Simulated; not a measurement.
Energy profile

The step: CH₃AlCl₂ ([CH3][Al]([Cl])[Cl]) + NH₃ → AlNH₂Cl₂ ([NH2][Al]([Cl])[Cl]) + CH₄; bonds formed: C2–H5; dative contacts that become bonds: Al1–N6; bonds broken: Al1–C2, H5–N6 (atoms numbered as in the saddle structure below).

```
11
angstrom
Al -0.7619 -0.5574 -0.3545
C 1.0606 -0.4080 0.7329
Cl -0.4187 -1.7196 -2.0716
Cl -2.2988 -1.0867 0.9786
H 0.4139 0.6854 0.1171
N -0.5728 1.2877 -0.6157
H 2.0273 -0.3420 0.2303
H 1.1303 0.0142 1.7371
H 0.8880 -1.4854 0.8906
H -0.3033 1.6635 -1.5150
H -1.1647 1.9481 -0.1297
```

Electronic energies by CCSD(T) at an estimated basis limit (MP2 extrapolated from triple and quadruple zeta, plus CCSD(T) − MP2 in triple zeta), on PBE0-D4/def2-TZVP structures; CH$_{6}$AlCl$_{2}$N, closed shell; no counterpoise correction. Program: an electronic-structure code. Basis: def2-TZVPP and def2-QZVPP. Cores are frozen in the correlated methods. Extrapolation: Hartree–Fock as exp(−7.88 √X), correlation as X^−2.97.

(1) Give the profile in kJ/mol, counted from the separated reactants. (An estimate is asked for; the value comes from the calculation.)

T1 diagnostic: at most 0.010. The start structure is not quite a true minimum (one mode of 74i cm⁻¹).

## Answers

(1) The calculation gives:
| point | kJ/mol |
| --- | --- |
| separated: CH$_{3}$AlCl$_{2}$ (linked as [CH3][Al]([Cl])[Cl]; Al1, C2, Cl3, Cl4, H7, H8, H9; singlet) + NH$_{3}$ (H5, N6, H10, H11; singlet) | 0.0 |
| start structure | -141.7 |
| saddle | 22.9 |
| end structure | -99.6 |
| separated: AlNH$_{2}$Cl$_{2}$ (linked as [NH2][Al]([Cl])[Cl]; Al1, Cl3, Cl4, N6, H10, H11; singlet) + CH$_{4}$ (C2, H5, H7, H8, H9; singlet) | -91.2 |

The step is the kind of exchange with an N–H group that builds nitride films in atomic layer and chemical vapour deposition.

For scale, one of the runs: CCSD(T)/def2-TZVPP, 272 basis functions, launched by `dft run in.yaml --threads 8 --pin off --events-out ev --progress --plain --max-ram 19148MiB`. The run took 120 s on 8 CPU threads of an Arm Neoverse V1 (shared host), with 6.7 GiB of host memory at its peak.
